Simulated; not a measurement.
Consider the ligand exchange at the Si–C bond: `N=C(F)[SiH3]` + `[OH][Al]([F])[F]` → `[F][Al]([F])[O][SiH3]` + `N=CF`.

Calculated with an electronic-structure code (gas phase, PBE0-D4/def2-TZVP geometries, no zero-point term in ΔE). CCSD(T)/CBS adds triple-zeta CCSD(T) − MP2 to the extrapolated MP2 energy (def2 sets, frozen cores). This one scheme is used for every species. DFT in def2-TZVPP. B3LYP here is the variant with VWN-RPA as its local correlation; programs differ in this. One conformer a species, not always the lowest.

`N=C(F)[SiH3]`:

Cartesian coordinates in Å:
```
N 0.150 0.688 1.754
C 0.397 -0.125 0.839
F 1.232 -1.142 1.132
Si -0.209 -0.200 -0.960
H -0.486 1.413 1.434
H -0.927 -1.478 -1.176
H -1.118 0.956 -1.156
H 0.960 -0.111 -1.867
```

`[OH][Al]([F])[F]`:

```xyz
5

O    -0.159   -1.020   -0.690
Al   -0.107    0.431    0.144
F    -1.227    1.574   -0.182
F     1.031    0.749    1.279
H     0.462   -1.733   -0.552
```

`[F][Al]([F])[O][SiH3]`:

```xyz
8

F     2.703   -1.347   -0.155
Al    1.820   -0.008    0.153
F     2.617    1.346    0.604
O     0.169   -0.022    0.013
Si   -1.454    0.003   -0.123
H    -1.878   -0.898   -1.225
H    -1.914    1.384   -0.417
H    -2.064   -0.457    1.151
```

`N=CF`:

```xyz
5

N    -0.023   -0.537    0.789
C    -0.066    0.032   -0.314
F    -0.586   -0.593   -1.364
H     0.401    0.068    1.487
H     0.274    1.030   -0.598
```

```json
{"level": "LDA (SPW92)", "ΔE (kcal/mol)": "-23.4", "difference from CCSD(T)/CBS": "4.4"}
{"level": "B97M-V", "ΔE (kcal/mol)": "-28.7", "difference from CCSD(T)/CBS": "-0.9"}
{"level": "B3LYP-D4", "ΔE (kcal/mol)": "-27.9", "difference from CCSD(T)/CBS": "-0.1"}
{"level": "r2SCAN0-D4", "ΔE (kcal/mol)": "-28.5", "difference from CCSD(T)/CBS": "-0.7"}
{"level": "BHLYP-D4", "ΔE (kcal/mol)": "-31.1", "difference from CCSD(T)/CBS": "-3.3"}
{"level": "B2PLYP", "ΔE (kcal/mol)": "-28.7", "difference from CCSD(T)/CBS": "-0.9"}
{"level": "PBE-QIDH", "ΔE (kcal/mol)": "-28.4", "difference from CCSD(T)/CBS": "-0.6"}
{"level": "revPBE", "ΔE (kcal/mol)": "-23.6", "difference from CCSD(T)/CBS": "4.2"}
{"level": "r2SCAN", "ΔE (kcal/mol)": "-26.9", "difference from CCSD(T)/CBS": "0.9"}
{"level": "r2SCANh", "ΔE (kcal/mol)": "-27.6", "difference from CCSD(T)/CBS": "0.2"}
{"level": "BHLYP", "ΔE (kcal/mol)": "-31.1", "difference from CCSD(T)/CBS": "-3.3"}
{"level": "CAM-B3LYP", "ΔE (kcal/mol)": "-29.0", "difference from CCSD(T)/CBS": "-1.2"}
{"level": "MP2/def2-SVP", "ΔE (kcal/mol)": "-29.7", "difference from CCSD(T)/CBS": "-1.9"}
{"level": "HF/def2-TZVPP", "ΔE (kcal/mol)": "-34.8", "difference from CCSD(T)/CBS": "-7.0"}
{"level": "MP2/def2-TZVPP", "ΔE (kcal/mol)": "-28.9", "difference from CCSD(T)/CBS": "-1.1"}
{"level": "MP2/def2-QZVPP", "ΔE (kcal/mol)": "-28.8", "difference from CCSD(T)/CBS": "-1.0"}
{"level": "CCSD(T)/CBS", "ΔE (kcal/mol)": "-27.8", "difference from CCSD(T)/CBS": "0"}
```

Largest T1 diagnostic among the species: 0.014.

From r2SCAN to r2SCAN0 (25 % exact exchange), in def2-TZVPP and without D4, ΔE moves by −1.6 kcal/mol. In def2-TZVPP, CCSD(T) changes the Hartree–Fock value by +6.5 kcal/mol (the triples alone add +1.2 kcal/mol) and MP2 changes it by +5.9 kcal/mol.

CCSD(T)/CBS has its own doubt, a few kJ/mol and more with outer-core shells, so smaller differences from it don't rank the levels.

Wall times of runs on species here (5 to 8 atoms): CCSD(T)/def2-SVP single point (4 runs), 0.4 to 3.6 s each on 2 threads; BHLYP-D4/def2-TZVPP single point (4 runs), 0.75 to 6.5 s each on 2 threads; r2SCAN0-D4/def2-TZVPP single point (4 runs), 1.4 to 8 s each on 2 threads; MP2/def2-QZVPP single point (3 runs), 11 to 19 s each on 2 threads; CCSD(T)/def2-TZVPP single point (4 runs), 3.8 to 90 s each on 2 threads, plus one NVIDIA H100 GPU for one of the runs; CCSD(T)/def2-QZVPP single point, 5.7 min on 2 threads. They ran on AMD EPYC 7R13 or Arm Neoverse V2 (where recorded). Some hosts and some GPUs were shared, so the times are rough. The program was a development build.
